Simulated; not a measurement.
The thorium ion Th82+, 8 electrons, occupied as [He] 2s2 2p4 (the NIST ground configuration).

All-electron calculation, non-relativistic Kohn-Sham, TPSS, spin-polarised, spherical densities, point nucleus; open shells are filled with parallel spins first (spin-orbit coupling, left out, can overturn this in heavy ions); meta-GGA in the generalised Kohn-Sham scheme; relativity is left out, which matters for an element this heavy. Program: a radial shooting solver on a logarithmic mesh with Libxc functionals.

Energy parts (hartree):
| part | energy |
|---|---|
| total | -13673.1012 |
| kinetic | 13672.7898 |
| electron-nucleus | -27840.0097 |
| Hartree | 618.8830 |
| exchange-correlation | -124.7642 |

Orbitals (lengths in bohr, moments of r in powers of bohr; <r^-3> diverges for s and p1/2):
orbital	occ.	eigenvalue (hartree)	<r>	<r^-3>	<r^2>	<1/r>
1s up	1	-3856.998	0.01678	-	0.0003760	89.53
1s down	1	-3855.516	0.01677	-	0.0003757	89.55
2s up	1	-906.5625	0.06871	-	0.005513	21.75
2s down	1	-904.2756	0.06879	-	0.005526	21.71
2p up	3	-893.3326	0.05779	27640	0.004019	21.70
2p down	1	-890.4990	0.05788	27580	0.004032	21.68

The highest occupied level is 2p down at -24232 eV. Virial ratio -V/T = 2.00002. For comparison, the ionisation energy in NIST's Atomic Spectra Database is 24940 eV (theoretical). In exact Kohn-Sham theory the highest level is minus the ionisation energy, but local and semilocal functionals leave it too shallow, through self-interaction and a potential that decays too fast; potentials with the right tail come closer. The spin density at the nucleus is 30.3 e/bohr^3 (1s -81.2, 2s 111.5).

The run behind this took 0.05 s of wall time on one thread (processor not recorded).
